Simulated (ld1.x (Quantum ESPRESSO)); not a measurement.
**actinium, ultrasoft: configuration errors across variants**

actinium (Ac), ultrasoft, made with ld1.x (Quantum ESPRESSO) 7.5 (revPBE, non-relativistic). Core [Xe] 4f14 5d10, reference 5f0 6s2 6p6 6d1.5 7s1.5 7p0. Waves: 6s (bound): rcut 2.30, rcutus 2.70 bohr; 7s (bound): rcut 2.30, rcutus 2.70 bohr; 6p (bound): rcut 2.65, rcutus 3.00 bohr; 7p (bound, empty): rcut 2.65, rcutus 3.00 bohr; 6d (bound): rcut 3.30, rcutus 4.25 bohr; 6d channel at 0.1 Ry: rcut 3.30, rcutus 4.25 bohr; 5f (bound, empty): rcut 1.65, rcutus 1.95 bohr; 5f channel at 0.95 Ry: rcut 1.65, rcutus 1.95 bohr. Local part: all-electron potential smoothed inside 2.25 bohr (lloc = -1). Core correction: a·sin(br)/r model core inside 1.30 bohr. Augmentation charge: built from norm-conserving waves at rcut, not smoothed further.

All-electron excitation energies from the reference (eV): (1) 5f0 6s2 6p6 6d1 7s2 7p0 0.109; (2) 5f0 6s2 6p6 6d1 7s1 7p0 5.447; (3) 5f0 6s2 6p6 6d1 7s0 7p0 15.204.

The overlap operator is not positive definite (basis up to 400 Ry) in “waves 6s (bound): rcut 1.62, rcutus 1.72 bohr; 7s (bound): rcut 1.62, rcutus 1.72 bohr”, “waves 6s (bound): rcut 2.30, rcutus 3.22 bohr; 7s (bound): rcut 2.30, rcutus 3.22 bohr”. Such files are unfit for use, however small their errors in these radial tests.

4 further variants failed, have other tests or too few solved ones, and are left out.

The file “base” misses its own reference levels by 0.7 eV. The file “waves 6s (bound): rcut 2.24, rcutus 2.38 bohr; 7s (bound): rcut 2.24, rcutus 2.38 bohr” misses its own reference levels by 0.7 eV. The file “waves 6s (bound): rcut 2.30, rcutus 3.22 bohr; 7s (bound): rcut 2.30, rcutus 3.22 bohr” misses its own reference levels by 1.1 eV.

Errors AE − PS in meV (a dash: test not solved or not reliable):

```csv
change,(1),(2),(3),bound ghosts
base,-456,+63,+1053,not determined
"waves 6s (bound): rcut 1.62, rcutus 1.72 bohr; 7s (bound): rcut 1.62, rcutus 1.72 bohr",+1.3,+2.2,+6.0,not determined (overlap not positive)
"waves 6s (bound): rcut 2.24, rcutus 2.38 bohr; 7s (bound): rcut 2.24, rcutus 2.38 bohr",-466,+62,+1300,not determined
"waves 6s (bound): rcut 2.30, rcutus 3.22 bohr; 7s (bound): rcut 2.30, rcutus 3.22 bohr",-654,-1.5,+1404,not determined (overlap not positive)
```

Problem. Give the same row for: waves 6s (bound): rcut 1.90, rcutus 2.02 bohr; 7s (bound): rcut 1.90, rcutus 2.02 bohr.

Solution. +18, +27, -22; bound ghosts: not determined.

Time and hardware: 5 timed runs behind this took 2.1 to 2.6 s of wall time each (median 2.1 s), on one thread (processor not recorded).
